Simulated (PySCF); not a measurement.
CH5ClOSi, SMILES CO[SiH2]Cl. Heavy atoms are numbered as in [SiH2:1]([Cl:2])[O:3][CH3:4]. Hydrogens are named by the atom that carries them.

The structure is a stationary point at PBE-D3(BJ)/def2-SVP. One conformer was computed; it need not be the lowest.

The numbers are results of r2SCAN/def2-TZVP run with PySCF, not measurements.

Atomic charges (e), one atom of each kind:

| atom | Mulliken | IAO | Löwdin | meta-Löwdin |
|---|---|---|---|---|
| Si1 (SiH2) | 0.53 | 1.03 | -0.10 | 0.91 |
| Cl2 | -0.27 | -0.34 | 0.18 | -0.32 |
| O3 | [?] | -0.63 | 0.03 | -0.60 |
| C4 (CH3) | [?] | -0.20 | -0.36 | -0.12 |
| H on Si1 | [?] | -0.13 | -0.04 | -0.10 |
| H on C4 | 0.10 | 0.13 | 0.11 | 0.10 |

### Question
Fill in the missing entries. (The exact figures need the calculation; the answer reports its results.)

### Answer

- O3, Mulliken: -0.38
- C4 (CH3), Mulliken: -0.15
- H on Si1, Mulliken: -0.02

Computed Mayer and Wiberg (Löwdin basis) orders of the bonds:
```json
[
 {"bond": "Si1–Cl2", "Mayer": "1.12", "Wiberg": "1.81"},
 {"bond": "Si1–O3", "Mayer": "1.20", "Wiberg": "1.59"},
 {"bond": "O3–C4", "Mayer": "0.92", "Wiberg": "1.51"}
]
```
